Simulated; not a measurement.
Reactions of CH5ClFGaSi (`C[SiH2][Ga]([F])[Cl]`).

Computed with an electronic-structure code on PBE0-D4/def2-TZVP structures; ΔE is electronic, products minus reactants. CCSD(T)/CBS adds triple-zeta CCSD(T) − MP2 to the extrapolated MP2 energy (def2 sets, frozen cores). This one scheme is used for every species. Functionals use def2-TZVPP. B3LYP here is the variant with VWN-RPA as its local correlation; programs differ in this. Elements past krypton have def2 core potentials. For Ga, Sn, Te outer-core shells are correlated without core-valence functions, which leaves a few kJ/mol of doubt a bond. Scalar relativity is left out up to krypton. One conformer a species, not always the lowest.

| reaction | PBE-D4 (kJ/mol) | ωB97X-V (kJ/mol) | B3LYP-D4 (kJ/mol) |
| --- | --- | --- | --- |
| `C[SiH2][Ga]([F])[Cl]` + `N[Si](N)(F)F` → `CN[Si](N)(F)F` + `[F][Ga]([SiH3])[Cl]` | 82 | 79 | 80 |
| `C[SiH2][Ga]([F])[Cl]` + fluoromethane → `C[SiH2]CF` + `[F][GaH][Cl]` | 58 | 46 | 54 |
| `C[SiH2][Ga]([F])[Cl]` + acetylene → `C#[C][Ga]([F])[Cl]` + `C[SiH3]` | 18 | 1 | 9 |
| `C[SiH2][Ga]([F])[Cl]` + `OB(O)[TeH]` → `C[SiH2][Te]B(O)O` + `[F][GaH][Cl]` | -29 | -39 | -33 |
| `C[SiH2][Ga]([F])[Cl]` + PH₃ → `C[SiH2]P` + `[F][GaH][Cl]` | 15 | 9 | 16 |
| `C[SiH2][Ga]([F])[Cl]` + `[CH3][SnH]([OH])[SH]` → `C[O][SnH]([CH3])[SH]` + `[F][Ga]([SiH3])[Cl]` | 100 | 95 | 95 |
| `C[SiH2][Ga]([F])[Cl]` + `[SiH3]S` → `C[SiH2]S[SiH3]` + `[F][GaH][Cl]` | -27 | -38 | -31 |
| `C[SiH2][Ga]([F])[Cl]` + `S[SiH2]Cl` → `C[SiH2]S[SiH2]Cl` + `[F][GaH][Cl]` | -25 | -35 | -28 |
| `C[SiH2][Ga]([F])[Cl]` + `C=N` → `C[SiH2]C=N` + `[F][GaH][Cl]` | 49 | 40 | 46 |
| `C[SiH2][Ga]([F])[Cl]` + `N[SiH2]N` → `N[SiH](N)[Ga]([F])[Cl]` + `C[SiH3]` | -3 | 2 | -3 |

Question: Give the CCSD(T)/CBS values in the same order. (Best estimate.)

Answer: The calculation gave: 84, 52, 1, -41, 11, 101, -37, -35, 43, 2 kJ/mol.

Largest T1 diagnostic: 0.014, for `C#[C][Ga]([F])[Cl]`.

Wall times of runs on species here (4 to 13 atoms): PBE-D4/def2-TZVPP single point (24 runs), 0.4 to 11 s each on 2 to 4 threads, plus one NVIDIA H100 GPU for 3 of the runs; PBE0-D4/def2-TZVP vibrational analysis (20 runs), 6 s to 6.4 min each on 2 to 4 threads, plus one NVIDIA H100 GPU for 2 of the runs. They ran on various AMD EPYC, Arm Neoverse and Intel Xeon processors (where recorded). Some hosts and some GPUs were shared, and the program was a development build.
